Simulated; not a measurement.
PBE against PBE0 for C6H6Si, multiplicity 1. Each level is taken at its own relaxed geometries (where no basis is named, def2-TZVP; DFT functionals carry a dispersion term only where D3 is named).

The structure compared is the lowest at PBE0 among those that both levels reach and that pass the checks made (modes over 15 cm⁻¹, clear bonding, no singlet with degenerate open orbitals and, where defined, T1 under 0.022 for singlets or 0.03 for open shells and <S²> within 0.1 of the pure value). Its geometry at PBE0:

```xyz
13

Si    -1.2237     1.0735    -0.3625
C     -2.0532    -0.3248     0.4495
C     -1.0599    -0.7781    -0.2961
C      0.1245    -1.5322    -0.4287
C      1.2648    -0.8981    -0.0346
C      1.3774     0.4888     0.3342
C      0.4554     1.4929     0.2134
H     -1.8701     1.9205    -1.3909
H     -2.5455    -0.7105     1.3366
H      0.1482    -2.5434    -0.8244
H      2.1866    -1.4706    -0.0235
H      2.3762     0.7767     0.6582
H      0.8191     2.5053     0.3691
```
Charge 0, spin multiplicity 1.

```csv
quantity,PBE,PBE0,PBE − PBE0
"isomer relaxed from C=C1C#C[C@@H]1C[SiH], which lost one C–C bond and formed another (bonds: 6 C–C, 5 C–H, 1 C–Si, 1 H–Si) (C1) above C1=CC2=C[Si@H]2C=C1 (C1) (kcal/mol)",101.5,103.3,-1.8
[H]/[Si]=C(/[C]=C)CC#C (Cs) above C1=CC2=C[Si@H]2C=C1 (C1) (kcal/mol),51.5,53.0,-1.4
C=CC1=C=C1C=[SiH2] (Cs) above C1=CC2=C[Si@H]2C=C1 (C1) (kcal/mol),64.7,64.1,+0.6
C#C[C@@H]1C(=C)C1=[SiH2] (C1) above C1=CC2=C[Si@H]2C=C1 (C1) (kcal/mol),55.3,58.0,-2.7
"isomer relaxed from C#CC1=C=[Si]1CC, which lost one Si–C bond (bonds: 4 C–C, 6 C–H, 2 C–Si) (C1) above C1=CC2=C[Si@H]2C=C1 (C1) (kcal/mol)",34.2,37.6,-3.4
shortest C–C bond (Å),1.325,1.322,+0.003
longest C–C bond (Å),1.436,1.440,-0.004
mean C–H bond (Å),1.094,1.086,+0.007
mean C–Si bond (Å),1.857,1.834,+0.024
mean Si–H bond (Å),1.491,1.481,+0.011
highest mode (cm⁻¹),3104,3193,-89
harmonic zero-point energy (kcal/mol),57.58,59.84,-2.26
```

Energy differences are electronic, without zero-point terms. The ab initio and DFT runs are restricted. Only some starts were tried; other isomers or loose complexes may lie lower. Modes are matched by rank, not by symmetry. 

PBE0 is itself an approximate functional, so these are differences between two approximations. Differences are taken before rounding.
Bonds are judged by distance (1.2 times the sum of covalent radii, 1.32 for bridging hydrogen, 1.5 where pieces are held stiffly; atoms across a flat four-ring of two O, N, S or halogen bridges, and doubly bridged s-block atoms, are not joined).
